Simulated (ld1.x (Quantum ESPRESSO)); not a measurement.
Pseudopotential generation for americium (Am): RRKJ, LDA (PZ), scalar-relativistic.

americium (Am), norm-conserving RRKJ (Kleinman–Bylander form), made with ld1.x (Quantum ESPRESSO) 7.5 (LDA (PZ), scalar-relativistic). Core [Rn], reference 5f6 6d1 7s2 7p0. Waves: 7s (bound): rc 2.65 bohr; 7p (bound, empty): rc 4.00 bohr; 5f (bound): rc 1.40 bohr; 6d (bound): rc 3.05 bohr. Local part: the d channel. Core correction: none.

All-electron outer shells of the reference configuration (LDA (PZ), scalar-relativistic, ld1.x):

```csv
shell,level (eV),outermost node (bohr),outermost maximum (bohr)
6s,-54.25,0.73,1.26
6p,-25.48,0.83,1.50
5f,-6.12,0.41,0.95
7s,-4.63,1.64,3.27
6d,-2.27,1.00,2.30
7p,-1.19,2.09,4.81
```

Question: Does the generator finish with these settings?

Answer: No. ld1.x (Quantum ESPRESSO) 7.5 stopped with "compute_chi: n is too large": the Bessel-function wave could not be built (negative determinant in compute_phi), and the routine for χ then failed on it.

The calculation behind this lasted 0.96 s of wall time on one thread (processor not recorded).
